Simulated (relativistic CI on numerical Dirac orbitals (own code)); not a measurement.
# Slater and spin-orbit integrals, Cf²⁹⁺

These numbers are calculated, not measured: Dirac-Coulomb-Breit CI, KLI orbitals optimised for each configuration, model QED, unscaled Slater integrals (own radial code, finite nucleus).

Slater integrals F^k, G^k are unscaled and averaged over j, outside the closed core [Kr] 4d10 4f14; ζ comes from projecting the Hamiltonian with its Breit term on Σ l·s of the shell.

- 5s2.5p6.5d: ζ(5d) = 56183 cm⁻¹; <r>(5d) = 0.6649, <r^2>(5d) = 0.4966 (bohr units).
- 5s2.5p6.5f: ζ(5f) = 9281.7 cm⁻¹; <r>(5f) = 0.7172, <r^2>(5f) = 0.5829 (bohr units).
- 5s2.5p5.5d2: ζ(5p) = 541620, F^2(5d,5d) = 156760, F^4(5d,5d) = 108660, F^2(5p,5d) = 161850, G^1(5p,5d) = 200650, G^3(5p,5d) = 128410, ζ(5d) = 56391 cm⁻¹; <r>(5p) = 0.6098, <r^2>(5p) = 0.4164, <r>(5d) = 0.6644, <r^2>(5d) = 0.4959 (bohr units).

(1) Give the Racah parameters of the d shell in 5s2.5p5.5d2.

Averages of the first 10 configurations, taken without configuration mixing, which lowers the lowest level and can move excited configurations by several eV; other configurations of the list can lie among them:

```json
{"Configuration": "5s2.5p6.5d", "Parity": "even", "States": "10", "Average energy above the lowest level (eV)": "11.8"}
{"Configuration": "5s2.5p6.5f", "Parity": "odd", "States": "14", "Average energy above the lowest level (eV)": "175.3"}
{"Configuration": "5s2.5p5.5d2", "Parity": "odd", "States": "270", "Average energy above the lowest level (eV)": "178.4"}
{"Configuration": "5s2.5p6.6s", "Parity": "even", "States": "2", "Average energy above the lowest level (eV)": "195.1"}
{"Configuration": "5s2.5p6.5g", "Parity": "even", "States": "18", "Average energy above the lowest level (eV)": "317.6"}
{"Configuration": "5s.5p6.5d2", "Parity": "even", "States": "90", "Average energy above the lowest level (eV)": "332.9"}
{"Configuration": "5s2.5p5.5d.5f", "Parity": "even", "States": "840", "Average energy above the lowest level (eV)": "340.4"}
{"Configuration": "5s2.5p6.6p", "Parity": "odd", "States": "6", "Average energy above the lowest level (eV)": "260.9"}
{"Configuration": "5s2.5p5.5d.5g", "Parity": "odd", "States": "1080", "Average energy above the lowest level (eV)": "483.0"}
{"Configuration": "5s.5p6.5d.5f", "Parity": "odd", "States": "280", "Average energy above the lowest level (eV)": "495.4"}
```

Answers

(1) B = F²/49 − 5F⁴/441 = 1967 cm⁻¹ and C = 35F⁴/441 = 8624 cm⁻¹.

The run behind this needed 2.1 s (wall time) on one thread of Arm Neoverse V2. The host was shared, so the time is rough.
